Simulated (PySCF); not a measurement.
PySCF job for Ga(Cl)3(NH3) cation (Cl3GaH3N), SMILES N.[Cl][Ga]([Cl])[Cl] (of its parts, which are bonded in the computed structure), charge +1, multiplicity 2, TDA-PBE/def2-SVPD. The structure is a stationary point at PBE0-D3(BJ)/def2-SVP. The spin state was assumed, not searched. The isomer is the one that the SMILES or the coordinates give; other isomers of the formula were not compared.

```python
import numpy as np
from pyscf import gto, scf, dft, tdscf

mol = gto.M(
    atom='''
    Ga    0.26299109   -0.10647617    0.00000000
    Cl    2.16779188    0.75865510   -0.00000001
    Cl   -1.44052126    0.37378721    1.37151518
    Cl   -1.44052129    0.37378722   -1.37151517
    N     0.38986206   -2.11624752   -0.00000000
    H    -0.06220251   -2.53123079   -0.82313027
    H    -0.06220250   -2.53123079    0.82313025
    H     1.36790825   -2.42894641   -0.00000001
    ''',
    basis='def2-SVPD',
    charge=1,
    spin=1,
    max_memory=1600,
    verbose=4,
)
mf = dft.UKS(mol, xc='pbe').density_fit(auxbasis='def2-universal-jkfit')
mf.grids.level = 3
mf.conv_tol = 1e-9
mf.max_cycle = 100
mf.kernel()
fine, coarse = mf.grids, dft.Grids(mol).set(level=1).build(with_non0tab=True)
for _ in range(3):  # follow internal instabilities
    mf.grids = coarse
    mo, _, stable, _ = mf.stability(return_status=True, nroots=4)
    mf.grids = fine
    if stable:
        break
    mf.kernel(mf.make_rdm1(mo, mf.mo_occ))
mf.grids = dft.Grids(mol).set(level=1).build(with_non0tab=True)  # coarser grid for the response kernel
td = tdscf.TDA(mf)
td.nstates = 10
td.conv_tol = 1e-4
td.positive_eig_threshold = 1e-6
td.kernel(x0=td.get_init_guess(mf, 15))
td.analyze()
```

Log of the run:

```
PySCF version 2.14.0

[INPUT] verbose = 4
[INPUT] num. atoms = 8
[INPUT] num. electrons = 91
[INPUT] charge = 1
[INPUT] spin (= nelec alpha-beta = 2S) = 1
[INPUT] symmetry False subgroup None
[INPUT] Mole.unit = angstrom
[INPUT] Symbol           X                Y                Z      unit          X                Y                Z       unit  Magmom
[INPUT]  1 Ga     0.262991090000  -0.106476170000   0.000000000000 AA    0.496981133301  -0.201210800093   0.000000000000 Bohr   0.0
[INPUT]  2 Cl     2.167791880000   0.758655100000  -0.000000010000 AA    4.096532948256   1.433650362005  -0.000000018897 Bohr   0.0
[INPUT]  3 Cl    -1.440521260000   0.373787210000   1.371515180000 AA   -2.722190658013   0.706355455765   2.591788065884 Bohr   0.0
[INPUT]  4 Cl    -1.440521290000   0.373787220000  -1.371515170000 AA   -2.722190714705   0.706355474663  -2.591788046986 Bohr   0.0
[INPUT]  5 N      0.389862060000  -2.116247520000   0.000000000000 AA    0.736732519759  -3.999128224590   0.000000000000 Bohr   0.0
[INPUT]  6 H     -0.062202510000  -2.531230790000  -0.823130270000 AA   -0.117545708161  -4.783332951166  -1.555490775139 Bohr   0.0
[INPUT]  7 H     -0.062202500000  -2.531230790000   0.823130250000 AA   -0.117545689263  -4.783332951166   1.555490737345 Bohr   0.0
[INPUT]  8 H      1.367908250000  -2.428946410000  -0.000000010000 AA    2.584971956033  -4.590043486146  -0.000000018897 Bohr   0.0

nuclear repulsion = 682.364428240861
number of shells = 67
number of NR pGTOs = 275
number of NR cGTOs = 163
basis = def2-SVPD
ecp = {}


[settings echo left out]
init E= -3360.26844848804
  alpha nocc = 46  HOMO = -0.299959590552985  LUMO = -0.0922842306404803
  beta  nocc = 45  HOMO = -0.335102358880497  LUMO = -0.299959590552983

WARN: HOMO -0.299959590552985 >= LUMO -0.299959590552983

cycle= 1 E= -3360.12977374906  delta_E= 0.139  |g|= 0.588  |ddm|= 3.01
  alpha nocc = 46  HOMO = -0.420641645643579  LUMO = -0.297491861612366
  beta  nocc = 45  HOMO = -0.423455268591803  LUMO = -0.420402026196446

WARN: HOMO -0.420641645643579 >= LUMO -0.420402026196446

cycle= 2 E= -3359.47510048377  delta_E= 0.655  |g|= 1.19  |ddm|= 2.52
  alpha nocc = 46  HOMO = -0.395519174076857  LUMO = -0.274973769689652
  beta  nocc = 45  HOMO = -0.41150020625116  LUMO = -0.370383301837828
  HOMO = -0.395519174077  LUMO = -0.370383301838  gap/eV = 0.68398
cycle= 3 E= -3360.14214650412  delta_E= -0.667  |g|= 0.381  |ddm|= 2.15
  alpha nocc = 46  HOMO = -0.450238740810446  LUMO = -0.264032557245492
  beta  nocc = 45  HOMO = -0.459199600514755  LUMO = -0.420560987407165
  HOMO = -0.45023874081  LUMO = -0.420560987407  gap/eV = 0.80757
cycle= 4 E= -3360.23472945004  delta_E= -0.0926  |g|= 0.0678  |ddm|= 0.56
  alpha nocc = 46  HOMO = -0.461687867092142  LUMO = -0.263541186873059
  beta  nocc = 45  HOMO = -0.459582328849025  LUMO = -0.432028198357069
  HOMO = -0.459582328849  LUMO = -0.432028198357  gap/eV = 0.74979
cycle= 5 E= -3360.23825015647  delta_E= -0.00352  |g|= 0.0258  |ddm|= 0.159
  alpha nocc = 46  HOMO = -0.458754032642546  LUMO = -0.261421448061371
  beta  nocc = 45  HOMO = -0.457346057069866  LUMO = -0.435004337175991
  HOMO = -0.45734605707  LUMO = -0.435004337176  gap/eV = 0.60795
cycle= 6 E= -3360.23864573078  delta_E= -0.000396  |g|= 0.0095  |ddm|= 0.0567
  alpha nocc = 46  HOMO = -0.458731928095433  LUMO = -0.262290789165117
  beta  nocc = 45  HOMO = -0.458202268109213  LUMO = -0.434148545934418
  HOMO = -0.458202268109  LUMO = -0.434148545934  gap/eV = 0.65454
cycle= 7 E= -3360.23868793483  delta_E= -4.22e-05  |g|= 0.00496  |ddm|= 0.0205
  alpha nocc = 46  HOMO = -0.458571853167323  LUMO = -0.262166509088203
  beta  nocc = 45  HOMO = -0.458287958174463  LUMO = -0.43414165397887
  HOMO = -0.458287958174  LUMO = -0.434141653979  gap/eV = 0.65705
cycle= 8 E= -3360.23869882262  delta_E= -1.09e-05  |g|= 0.000914  |ddm|= 0.0069
  alpha nocc = 46  HOMO = -0.458394203739621  LUMO = -0.26213215028368
  beta  nocc = 45  HOMO = -0.458191863341576  LUMO = -0.434186481061776
  HOMO = -0.458191863342  LUMO = -0.434186481062  gap/eV = 0.65322
cycle= 9 E= -3360.23869922728  delta_E= -4.05e-07  |g|= 0.000363  |ddm|= 0.00159
  alpha nocc = 46  HOMO = -0.458356689050113  LUMO = -0.262143700784886
  beta  nocc = 45  HOMO = -0.458173755971785  LUMO = -0.434213543641963
  HOMO = -0.458173755972  LUMO = -0.434213543642  gap/eV = 0.65199
cycle= 10 E= -3360.23869931545  delta_E= -8.82e-08  |g|= 4.58e-05  |ddm|= 0.000593
  alpha nocc = 46  HOMO = -0.458339021823179  LUMO = -0.262140093351891
  beta  nocc = 45  HOMO = -0.458163723546996  LUMO = -0.434216466274598
  HOMO = -0.458163723547  LUMO = -0.434216466275  gap/eV = 0.65164
cycle= 11 E= -3360.23869931677  delta_E= -1.33e-09  |g|= 1.53e-05  |ddm|= 0.000106
  alpha nocc = 46  HOMO = -0.458341031020629  LUMO = -0.262141072335783
  beta  nocc = 45  HOMO = -0.458166105512587  LUMO = -0.434217254658136
  HOMO = -0.458166105513  LUMO = -0.434217254658  gap/eV = 0.65168
cycle= 12 E= -3360.2386993169  delta_E= -1.26e-10  |g|= 6.22e-06  |ddm|= 3.03e-05
  alpha nocc = 46  HOMO = -0.458339898123576  LUMO = -0.262140862350833
  beta  nocc = 45  HOMO = -0.458165184136567  LUMO = -0.434216895538785
  HOMO = -0.458165184137  LUMO = -0.434216895539  gap/eV = 0.65167
Extra cycle  E= -3360.23869931686  delta_E= 4.05e-11  |g|= 1.04e-05  |ddm|= 2.2e-05
converged SCF energy = -3360.23869931686  <S^2> = 0.75190336  2S+1 = 2.0019025
tot grids = 38904
uhf_internal: lowest eigs of H = [0.48824108 0.50224388 0.50951667 0.51913219]
<class 'pyscf.df.df_jk.DFUKS'> wavefunction is stable in the internal stability analysis
tot grids = 38904
Overwritten attributes  positive_eig_threshold  of <class 'pyscf.tdscf.uks.TDA'>


******** <class 'pyscf.tdscf.uks.TDA'> for <class 'pyscf.df.df_jk.DFUKS'> ********
nstates = 10
deg_eia_thresh = 1.000e-03
wfnsym = None
conv_tol = 0.0001
eigh lindep = 1e-12
eigh level_shift = 0
eigh max_cycle = 100


Excitation energies (eV)
[0.65176033 0.65586815 1.10357256 1.66318201 2.38187289 2.46935815
 3.26140129 4.35488619 5.12270701 5.12508584]

** Excitation energies and oscillator strengths **
Excited State   1:      0.65176 eV   1902.30 nm  f=0.0000
      44b ->   46b     -0.99997
Excited State   2:      0.65587 eV   1890.38 nm  f=0.0001
      45b ->   46b     -0.99982
Excited State   3:      1.10357 eV   1123.48 nm  f=0.0001
      43b ->   46b      0.99947
Excited State   4:      1.66318 eV    745.46 nm  f=0.0001
      42b ->   46b     -0.99588
Excited State   5:      2.38187 eV    520.53 nm  f=0.0000
      40b ->   46b      0.99898
Excited State   6:      2.46936 eV    502.09 nm  f=0.0096
      38b ->   46b     -0.15368
      39b ->   46b     -0.52664
      41b ->   46b     -0.82958
Excited State   7:      3.26140 eV    380.16 nm  f=0.0259
      38b ->   46b     -0.55362
      39b ->   46b      0.74126
      41b ->   46b     -0.35135
Excited State   8:      4.35489 eV    284.70 nm  f=0.1391
      40a ->   47a     -0.14100
      45a ->   47a      0.16489
      37b ->   46b     -0.11969
      38b ->   46b      0.78017
      39b ->   46b      0.35505
      40b ->   47b     -0.12081
      41b ->   46b     -0.33195
      45b ->   47b      0.14307
Excited State   9:      5.12271 eV    242.03 nm  f=0.0001
      46a ->   47a     -0.76441
      44b ->   47b      0.64228
Excited State  10:      5.12509 eV    241.92 nm  f=0.0003
      45a ->   47a      0.74041
      45b ->   47b     -0.66827

** Transition electric dipole moments (AU) **
state          X           Y           Z        Dip. S.      Osc.
  1        -0.0000     -0.0000     -0.0063      0.0000      0.0000
  2         0.0926      0.0159     -0.0000      0.0088      0.0001
  3         0.0024     -0.0494      0.0000      0.0024      0.0001
  4         0.0000     -0.0000     -0.0432      0.0019      0.0001
  5        -0.0083     -0.0055     -0.0000      0.0001      0.0000
  6         0.0000      0.0000     -0.3978      0.1583      0.0096
  7        -0.0000     -0.0000     -0.5697      0.3246      0.0259
  8         0.0000     -0.0000     -1.1417      1.3034      0.1391
  9         0.0202     -0.0269      0.0000      0.0011      0.0001
 10        -0.0000      0.0000      0.0447      0.0020      0.0003

** Transition velocity dipole moments (imaginary part, AU) **
state          X           Y           Z        Dip. S.      Osc.
  1         0.0000     -0.0000     -0.0012      0.0000      0.0000
  2        -0.0063      0.0005     -0.0000      0.0000      0.0011
  3        -0.0059     -0.0152     -0.0000      0.0003      0.0044
  4        -0.0000     -0.0000      0.0081      0.0001      0.0007
  5         0.0152     -0.0029      0.0000      0.0002      0.0018
  6        -0.0000      0.0000      0.0554      0.0031      0.0226
  7        -0.0000     -0.0000      0.0584      0.0034      0.0190
  8         0.0000     -0.0000      0.0807      0.0065      0.0272
  9         0.0026     -0.0048     -0.0000      0.0000      0.0001
 10        -0.0000      0.0000     -0.0018      0.0000      0.0000

** Transition magnetic dipole moments (imaginary part, AU) **
state          X           Y           Z
  1        -0.0693      0.1259     -0.0000
  2        -0.0000      0.0000      0.0575
  3        -0.0000      0.0000     -0.3107
  4         0.6663     -0.1894     -0.0000
  5        -0.0000     -0.0000     -0.0179
  6        -0.2766     -0.2993      0.0000
  7         0.1326     -0.2422      0.0000
  8         0.1781      0.7517     -0.0000
  9        -0.0000     -0.0000      0.0066
 10        -0.0061     -0.0165     -0.0000
```

Self-consistency was reached.
